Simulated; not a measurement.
Reaction (cleavage of the Zn–B bond): `C[BH][ZnH]` + `C[SiH2]O` → `C[SiH2][O][ZnH]` + `BC`

Program: an electronic-structure code. Geometries: PBE0-D4/def2-TZVP. ΔE: electronic, gas phase. CBS: MP2 limit from def2 TZ/QZ plus the TZ coupled-cluster correction, frozen cores. This one scheme is used for every species. DFT in def2-TZVPP. B3LYP here is the variant with VWN-RPA as its local correlation; programs differ in this. HSE06 is defined as in plane-wave codes. Scalar relativity is left out up to krypton. Each species was taken in one conformer, which may not be the lowest.

Is it downhill or uphill in electronic energy at CCSD(T)/CBS, and by how much? (Estimate.)

The program gave: Downhill: ΔE = -25.9 kcal/mol.

What do these levels give: revPBE-D4, B3LYP-D4, r2SCAN0-D4, revPBE, HSE06, CCSD/def2-TZVPP? (Estimate.)

Computed: revPBE-D4 -21.3, B3LYP-D4 -25.0, r2SCAN0-D4 -25.2, revPBE -20.8, HSE06 -22.3, CCSD/def2-TZVPP -26.3 kcal/mol.

Largest T1 diagnostic among the species: 0.015.

From BLYP to BHLYP (50 % exact exchange), in def2-TZVPP and without D4, ΔE moves by −2.8 kcal/mol. Leaving LDA and LC-ωPBE aside and taking each functional with its dispersion term where it has one, the values, not all of them listed here, spread over 5.7 kcal/mol, from BHLYP-D4 to PBE-D4. In def2-TZVPP, CCSD(T) changes the Hartree–Fock value by +3.7 kcal/mol (the triples alone add +0.4 kcal/mol) and MP2 changes it by +2.3 kcal/mol.

Wall-clock times of runs on species here (7 to 10 atoms): revPBE-D4/def2-TZVPP single point (4 runs), 1.2 to 3.1 s each on 2 threads; PBE0-D4/def2-TZVP vibrational analysis (4 runs), 38 s to 2.3 min each on 2 threads, plus one NVIDIA H100 GPU for one of the runs. They ran on AMD EPYC 7R13 or Arm Neoverse V1 (where recorded). Some hosts and some GPUs were shared, and the program was a development build.
